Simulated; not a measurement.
# Which method gave which barrier?

Saddle point of CH$_{5}$BF$_{3}$N, closed shell (BF₃ ([F][B]([F])[F]) + CH₅N ([CH3][NH2]) → CH₄BF₂N ([CH3][NH][B]([F])[F]) + HF; bonds formed: F2–H5; dative contacts that become bonds: B1–N6; bonds broken: B1–F2, H5–N6), PBE0-D4/def2-TZVP structure:

B1  (-1.111, 0.384, 0.448)
F2  (-1.177, -1.290, 1.219)
F3  (-1.831, 0.260, -0.661)
F4  (-1.538, 1.193, 1.412)
H5  (-0.160, -0.976, 0.967)
N6  (0.370, 0.129, 0.366)
C7  (1.013, -0.058, -0.931)
H8  (0.910, 0.710, 0.994)
H9  (2.006, -0.490, -0.800)
H10  (1.104, 0.882, -1.482)
H11  (0.415, -0.744, -1.530)
(Å)

Computed with an electronic-structure code (basis: def2-TZVPP, with def2-QZVPP for the basis limit); correlated methods freeze the cores. B3LYP uses VWN-RPA correlation. Extrapolation: Hartree–Fock as exp(−7.88 √X), correlation as X^−2.97. Four methods, as single points on the PBE0-D4 structures, gave these electronic barriers from the start structure: 33.35, 39.99, 42.68, 51.50 kcal/mol.

Question: The methods were, in alphabetical order, B3LYP-D4, CCSD(T), HF, SPW92. Which gave which? (A judgement: the text doesn't fix the answer.)

Answer: By the calculation: SPW92 33.35; B3LYP-D4 39.99; CCSD(T) 42.68; HF 51.50 kcal/mol. For comparison, CCSD(T) at an estimated basis limit (MP2 extrapolated from triple and quadruple zeta, plus CCSD(T) − MP2 in triple zeta) gives 42.51 kcal/mol.

The T1 diagnostic stays at or below 0.012.

The step is the kind of exchange with an N–H group that builds nitride films in atomic layer and chemical vapour deposition.

Labels in which every atom is bracketed show which atoms are joined, not bond orders.

For scale, one of the runs: CCSD(T)/def2-TZVPP, 256 basis functions, launched by `dft run in.yaml --threads 8 --pin off --events-out ev --progress --plain --max-ram 19148MiB`. Hardware: 8 CPU threads of an Arm Neoverse V2, shared host. Wall time 2.4 min; peak host memory 6.7 GiB.
